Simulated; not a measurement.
Species: Cf-. Configuration: [Rn] 5f11 7s2.

Method: scalar-relativistic Kohn-Sham, PBEsol, spin-polarised, spherical densities, finite nucleus; open shells are filled with parallel spins first (spin-orbit coupling, left out, can overturn this in heavy ions); Fermi nuclear charge, rms radius 5.84 fm (estimated from 0.836 A^(1/3) + 0.57 fm); hard spherical wall at 15 bohr; computed with a radial shooting solver on a logarithmic mesh with Libxc functionals.

Energy parts (hartree):
| part | energy |
|---|---|
| total | -32905.2957 |
| kinetic | 39769.8992 |
| electron-nucleus | -84322.2584 |
| Hartree | 12169.6258 |
| exchange-correlation | -522.5623 |

Orbitals (lengths in bohr, moments of r in powers of bohr; r(max) is where P^2 peaks):
orbital  occ.  eigenvalue (hartree)    r(max)      <r>      <r^2>   <1/r>
1s down     1             -4977.198  0.007215  0.01240  0.0002181   137.9
1s up       1             -4977.198  0.007215  0.01240  0.0002181   137.9
2s up       1             -953.7357   0.04371  0.05200   0.003229   32.57
2s down     1             -953.7350   0.04371  0.05200   0.003229   32.57
2p up       3             -773.8532   0.03807  0.04936   0.002992   26.20
2p down     3             -773.8526   0.03807  0.04936   0.002992   26.20
3s up       1             -245.3986    0.1243   0.1344    0.02070   11.93
3s down     1             -245.3832    0.1243   0.1344    0.02070   11.93
3p up       3             -196.1831    0.1286   0.1401    0.02279   10.16
3p down     3             -196.1669    0.1286   0.1401    0.02279   10.16
3d up       5             -157.4696    0.1055   0.1278    0.01909   9.354
3d down     5             -157.4567    0.1055   0.1278    0.01909   9.355
4s up       1             -64.53619    0.2758   0.2890    0.09424   5.228
4s down     1             -64.52584    0.2758   0.2890    0.09424   5.228
4p up       3             -48.49555    0.2979   0.3141     0.1120   4.519
4p down     3             -48.48658    0.2979   0.3141     0.1119   4.519
4d up       5             -33.76184    0.3004   0.3248     0.1212   4.079
4d down     5             -33.75185    0.3004   0.3247     0.1212   4.079
4f up       7             -18.66942    0.2576   0.3157     0.1159   3.741
4f down     7             -18.65424    0.2576   0.3156     0.1158   3.741
5s up       1             -14.49905    0.5636   0.5897     0.3886   2.407
5s down     1             -14.45167    0.5632   0.5890     0.3878   2.411
5p up       3              -9.39116    0.6298   0.6675     0.5001   2.053
5p down     3              -9.33110    0.6292   0.6667     0.4989   2.057
5d up       5              -4.41018    0.7043   0.7742     0.6809   1.719
5d down     5              -4.33998    0.7033   0.7733     0.6795   1.722
6s up       1              -1.84597     1.188    1.306      1.909   1.015
6s down     1              -1.78215     1.190    1.313      1.929   1.009
6p up       3              -0.67984     1.449    1.673      3.172  0.7734
6p down     3              -0.63482     1.458    1.692      3.252  0.7635
7s up       1               0.00935     3.515    4.589      24.81  0.2769
7s down     1               0.01169     3.643    4.830      27.59  0.2636
5f up       7               0.06937    0.8744    1.244      2.057   1.115
5f down     4               0.13355    0.8746    2.078      10.96  0.9925

The highest occupied level is 5f down at 3.634 eV. The electron density at the nucleus is 1.148e+07 e/bohr^3 (large components only). The pressure on the wall is 0.0379 GPa. The density falls to 0.001 e/bohr^3 at r = 5.37 bohr. Summed over all electrons, <r^2> = 148.4 bohr^2, which gives a Langevin (diamagnetic) susceptibility term of -118 x 10^-6 cm^3/mol.

Empty levels of this run are not shown, since the potential may be unsettled where no density lies.

Run time: the run behind this needed 3.3 s of wall time on one thread (processor not recorded).
